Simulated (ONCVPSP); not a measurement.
**Scattering properties, ONCV potential for Lr (Z = 103)**

```
Element                 : Lr
Generator               : ONCVPSP 4.0.1
Type                    : optimised norm-conserving Vanderbilt (ONCV)
Functional              : PBE
Relativity              : fully relativistic
Frozen core             : [Rn]
Valence charge          : 17
Reference configuration : 5f13.5 6d0.5 7s2 7p1
Partial waves           : 7s: rc 2.40 bohr, ncon 4, nbas 7, qcut 2.5 1/bohr, 2 projectors, debl 2.8 Ha; 7p: rc 3.20 bohr, ncon 3, nbas 8, qcut 3.1 1/bohr, 1 projector; 6d: rc 3.75 bohr, ncon 4, nbas 9, qcut 3.9 1/bohr, 2 projectors, debl 2.7 Ha; 5f: rc 1.25 bohr, ncon 3, nbas 8, qcut 13.6 1/bohr, local
Local potential         : the f channel
Core correction         : Teter function, fcfact 2.75, rcfact 1.4
```

Open shells are filled in proportion to 2j + 1.

The phase is arctan(r·R′/R) of the radial function R(r), unwrapped; energies in Ha, scanned from -2 to 5 Ha. A pole is an energy at which the radial function vanishes at the test radius. The pseudo phase is shifted by a multiple of π to meet the all-electron one at the reference energy, and phase errors are pseudo minus all-electron; the curves can meet again beyond the range given. Levels narrower than the energy grid can be missing from the lists of poles. Where the grid stepped over a known ghost or core level, its pole and its step of π were put in at the level’s energy. n/a: not evaluated, since a narrow level or a reset projector energy made the automatic matching unsafe.

Q: For each channel, where are the poles, and over which energies does the pseudopotential scatter like the atom?

A:

```tsv
channel	radius (bohr)	reference energy (Ha)	poles, all-electron	poles, pseudo	unbroken range about the reference energy with phases within 0.05 rad	phase error 1 Ha above the reference energy (rad)
s	2.43	-0.25	1.86	-1.90, 1.85	-1.8 to 3.6	-0.002
p3/2	3.24	-0.06	-1.06, 1.27, 4.68	-1.48, 0.85, 3.19	-0.7 to 0.2	-0.119
p1/2	3.24	-0.11	-1.78, 0.80, 3.94	0.76, 3.27	n/a	n/a
d5/2	3.81	-0.12	0.01, 1.50, 3.98	-1.70, 0.01, 1.55, 4.15	-1.7 to 0.3	+0.044
d3/2	3.81	-0.15	-0.05, 1.42, 3.85	-0.82, -0.05, 1.49, 4.06	-0.8 to 0.3	+0.052
f7/2	1.27	-0.56	0.88	0.87	below 3.5	-0.008
f5/2	1.27	-0.66	0.69	0.87	-0.9 to 2.5	+0.025
```

Note: ghosts flagged at negative energy: s at -394.4 eV, s at -52.1 eV, p3/2 at -381.3 eV, p3/2 at -40.8 eV, d5/2 at -46.2 eV and 3 more; no localised positive-energy state flagged. A true bound ghost makes a file unfit for plane-wave use. The potential misses its own reference levels by up to 1.6 eV, so it is not fit for use.

Phases in the d3/2 channel:

```tsv
E (Ha)	all-electron	pseudo
-1.98	1.415	4.557
-1.80	1.406	4.547
-1.62	1.395	4.536
-1.44	1.382	4.522
-1.26	1.365	4.505
-1.08	1.342	4.482
-0.90	1.310	4.448
-0.72	1.261	1.265
-0.54	1.169	1.171
-0.36	0.884	0.890
-0.18	-0.988	-0.987
0.00	-1.655	-1.650
0.18	-1.915	-1.891
0.36	-2.431	-2.300
0.54	-3.779	-3.502
0.72	-4.346	-4.255
0.90	-4.525	-4.481
1.08	-4.614	-4.586
1.26	-4.672	-4.651
1.44	-4.718	-4.700
1.62	-4.761	-4.745
1.80	-4.811	-4.795
1.98	-4.881	-4.864
2.16	-5.018	-4.997
2.34	-5.492	-5.461
2.52	-7.067	-7.066
2.70	-7.541	-7.538
2.88	-7.674	-7.669
3.06	-7.738	-7.730
3.24	-7.777	-7.768
3.42	-7.805	-7.794
3.60	-7.827	-7.814
3.78	-7.846	-7.831
3.96	-7.865	-7.846
4.14	-7.883	-7.860
4.32	-7.904	-7.874
4.50	-7.929	-7.888
4.68	-7.963	-7.904
4.86	-8.018	-7.923
```

The ONCVPSP run behind this took 11 s (wall time) on one thread (processor not recorded).
